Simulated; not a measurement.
Harmonic frequencies (cm⁻¹) at PBE0-D4/def2-TZVP from the program: 64, 79, 96, 148, 216, 272, 390, 414, 540, 660, 679, 758, 800, 827, 883, 1066, 1255, 1316, 1450, 1909, 1930, 2183, 3023, 3077.

Each molecule was computed in one conformer, which needn't be the lowest.

(1) Which molecule is it?
A. `BC1CO1`
B. `ClC(=[Se])CBr`
C. `FC[SiH](F)[AlH2]`
D. `[ZnH][SiH]1N[SiH2]1`

Results:

(1) C.

Wall times of runs on species here: PBE0-D4/def2-TZVP vibrational analysis (4 runs), 66 s to 2.2 min each. They ran on 2 to 4 threads of various AMD EPYC and Arm Neoverse processors (where recorded), plus one NVIDIA H100 GPU for one of the runs. Some shared hosts and GPUs; development build.
